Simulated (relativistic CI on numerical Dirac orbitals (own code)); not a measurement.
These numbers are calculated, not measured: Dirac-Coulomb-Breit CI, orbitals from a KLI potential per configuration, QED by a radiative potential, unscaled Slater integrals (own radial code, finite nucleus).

The strongest absorption lines from the ground level of an ion, among the configurations computed and to levels below about 3360 eV (vacuum wavelength in Å, gf): 4.7917 (0.00046), 6.7683 (0.0003), 11.211 (1.1), 12.047 (0.16).

(1) Which ion is it?
A. Fr LXXIV
B. Tl LXVIII
C. Re LXII
D. Fr LXXVI

Answers

(1) A. Fr LXXIV has 14 electrons and the ground level 3s2 3p2 3P_0; the strongest line goes to 3s2 3p 3d 3D°_1. The pattern of lines fixes the number of electrons, and along that sequence the line energies rise steadily with the charge (about as its square where n changes within one kind of shell, about linearly where n is kept but much faster in heavy ions where fine structure, which grows about as Z⁴, sets the gap, and irregularly where shells cross), which fixes Z. Configurations outside the model, such as inner-shell arrays, can give stronger lines. At this charge energies of transitions that change n are usually good to better than 1 %, and those within a shell (Δn = 0) to a few per cent.

LS names give the leading component of a level, which can be under half, so a name can repeat, a term be missing and a line seem to break the LS rules.

The calculation behind this needed 0.75 s of wall time on one thread (processor not recorded).
